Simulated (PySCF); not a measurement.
**Spin states and ions at one geometry of At(SH)3**

PySCF 2.14.0, RKS PBE, At def2-SVP with ECP60, S def2-SVP, H def2-SVP; non-relativistic Hamiltonian with scalar-relativistic core potentials where named; density fitting; no spin-orbit coupling; singlets restricted, open shells unrestricted. The geometry is relaxed for charge 0, singlet, vacuum:

```xyz
7

At    0.4029    0.0172   -0.0455
S    -0.9108   -0.1131    2.2881
H    -0.9335    1.2442    2.4279
S    -0.9749    0.1978   -2.3374
H    -1.0597   -1.1566   -2.4792
S     3.0831   -0.0270   -0.0652
H     3.1280   -1.3896   -0.1174
```

Energies count from the relaxed state; an electron taken off or put on is at rest in vacuum. Charges and spins are Mulliken's.

```csv
state,energy (eV),spin squared,charge on At1 (e),spin on At1 (e),dipole about the centre of mass (D)
"charge 0, singlet, vacuum",0.00,0.00,0.45,0.00,0.89
"charge +1, doublet, vacuum",8.61,0.76,0.53,-0.07,1.11
```

Question: What does the state charge 0, triplet, vacuum give?

Answer: energy (eV) 2.28, spin squared 2.01, charge on At1 (e) 0.22, spin on At1 (e) 0.47, dipole about the centre of mass (D) 0.96.

With an electron taken off (doublet) the charges change, summed by element, by At +0.08 e, S +0.74 e, H +0.18 e. The vertical ionisation energy is 8.61 eV, against −ε(HOMO) = 6.12 eV of the relaxed state. The level lies 2.5 eV too high, as is usual for semilocal functionals and global hybrids, which keep a self-interaction error.

Open shells may have lower solutions than those found. Hard to converge, so the more doubtful: charge +1, doublet, vacuum.

Time and hardware: 4 timed runs behind this (inputs of 7 atoms) needed 14 s to 1.9 min of wall time each, on 2 threads of Arm Neoverse N1. The hosts were shared, so the times are rough.
